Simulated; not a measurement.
`O=C[SiH]([SiH3])S` + `OC(O)Br` → `OC([SiH3])Br` + `O=C[SiH](O)S`  (formal exchange of groups at the Si–Si bond)

Calculated with an electronic-structure code (gas phase, PBE0-D4/def2-TZVP geometries, no zero-point term in ΔE). CBS: MP2 limit from def2 TZ/QZ plus the TZ coupled-cluster correction, frozen cores. Functionals use def2-TZVPP. B3LYP here is the variant with VWN-RPA as its local correlation; programs differ in this. For Br outer-core shells are correlated without core-valence functions, which leaves a few kJ/mol of doubt a bond. Scalar relativity is left out up to krypton. One conformer a species, not always the lowest.

CCSD(T)/CBS gives -138.0 kJ/mol.

**Question.** Another level gave -123.7 kJ/mol. Which?
A. PBE-D4/def2-TZVPP
B. B3LYP/def2-TZVPP
C. r2SCAN/def2-TZVPP
D. B2PLYP/def2-TZVPP

**Answer.** C. r2SCAN -123.7, PBE-D4 -106.5, B3LYP -131.2, B2PLYP -137.3 kJ/mol.

Largest T1 diagnostic among the species: 0.015.

In def2-TZVPP, CCSD(T) changes the Hartree–Fock value by +15.5 kJ/mol (the triples alone add +3.3 kJ/mol) and MP2 changes it by +5.2 kJ/mol. From PBE to PBE0 (25 % exact exchange), in def2-TZVPP and without D4, ΔE moves by −7.5 kJ/mol.

CCSD(T)/CBS has its own doubt, a few kJ/mol and more with outer-core shells, so smaller differences from it don't rank the levels.

Wall times of runs on species here (7 to 11 atoms): PBE-D4/def2-TZVPP single point (4 runs), 1.6 to 2.8 s each; PBE0-D4/def2-TZVP vibrational analysis (3 runs), 1.7 to 2.1 min each. They ran on 2 to 4 threads of Arm Neoverse V1 or Intel Xeon Platinum 8488C. The hosts were shared with other jobs. The program was a development build.
